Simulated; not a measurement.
Tm2+, configuration [Kr] 4d10 4f13 5p6 6s2 (not the ground configuration). Method: Dirac Kohn-Sham, BLYP, spin-unpolarised, spherical densities, point nucleus; open shells are shared between the two j in proportion to 2j + 1; computed with a radial shooting solver on a logarithmic mesh with Libxc functionals.

X-ray form factor f0, the Fourier transform of the density (f0(0) = 67):

sin(theta)/lambda (1/angstrom),f0 (electrons)
0.05,66.109
0.1,63.788
0.15,60.743
0.2,57.498
0.25,54.265
0.3,51.101
0.4,45.124
0.5,39.838
0.6,35.303
0.8,28.123
1,23.004
1.25,18.874
1.5,16.323
2,12.839

Cost: the run behind this needed 0.24 s of wall time on one thread (processor not recorded).
